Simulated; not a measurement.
A nudged elastic band was laid between two geometries of B$_{2}$H$_{6}$OSiZn (11 atoms, charge 0, multiplicity 1).

Level of theory: RKS BHLYP-D4/def2-SVP.

```json
{"movable images": "9", "climbing image": "yes", "spring": "5.0 eV/Å²", "optimiser": "quadratic models (default)", "start path": "IDPP", "force threshold": "0.03 eV/Å", "iteration limit": "42", "end points": "relaxed"}
```

Image 0:

```xyz
11
Properties=species:S:1:pos:R:3
B -1.374 1.264 -0.958
Si 0.235 0.080 -1.138
B 0.808 -0.426 0.770
O 1.937 0.090 1.301
Zn -0.324 -1.756 1.957
H -1.304 2.457 -1.060
H -2.441 0.800 -0.663
H -0.123 -1.177 -1.855
H 1.342 0.740 -1.895
H 2.429 0.675 0.726
H -1.183 -2.747 2.814
```

Image 10:

```xyz
11
Properties=species:S:1:pos:R:3
B -1.368 1.269 -0.962
Si 0.233 0.074 -1.139
B 0.806 -0.426 0.772
O 1.926 0.102 1.308
Zn -0.321 -1.763 1.956
H -2.436 0.812 -0.663
H -1.290 2.461 -1.066
H -0.132 -1.183 -1.850
H 1.344 0.725 -1.898
H 2.415 0.690 0.733
H -1.178 -2.761 2.809
```

Problem. What changes between the two ends?

Solution. No bond is made or broken. The dihedral H6–B1–Si2–B3 goes from 101 to -74°. The two ends are copies of one structure, up to a mirror image or an exchange of like atoms.

Problem. What energy profile does the band end with?

Solution. It converged. The highest image is number 5 of 0 to 10, 1.9 kcal/mol above the ends, which have the same energy within 2 meV. A vibrational analysis at the climbing image gives one clearly imaginary mode, 151i cm⁻¹: a first-order saddle point.

```csv
image,path coordinate (Å),energy (kcal/mol),dihedral H6–B1–Si2–B3 (°)
0,0.00,0.0,101
1,0.47,0.2,85
2,0.95,0.7,69
3,1.42,1.2,52
4,1.89,1.7,34
5,2.36,1.9,16
6,2.85,1.6,-3
7,3.34,1.0,-23
8,3.83,0.4,-42
9,4.32,0.1,-60
10,4.80,0.0,-74
```

Problem. What is the geometry of the highest image?

Solution. 
```xyz
11
Properties=species:S:1:pos:R:3
B -1.593 1.059 -1.014
Si 0.069 -0.099 -1.078
B 0.964 -0.333 0.738
O 2.201 0.156 0.979
Zn 0.007 -1.306 2.355
H -1.850 1.771 -0.084
H -2.356 1.078 -1.940
H -0.301 -1.431 -1.637
H 0.966 0.554 -2.089
H 2.617 0.585 0.232
H -0.724 -2.033 3.538
```

Problem. What are the harmonic wavenumbers there?

Solution. 151i, 44, 74, 132, 211, 297, 329, 400, 447, 484, 580, 622, 667, 720, 751, 829, 943, 954, 1156, 1213, 1350, 1810, 2175, 2233, 2634, 2728, 3945 cm⁻¹.

The band took 15 iterations and of the order of 19 core-minutes.

Time of the run: 9.9 min on 2 threads of Arm Neoverse V1, with other jobs on the host, peak memory 0.31 GiB.
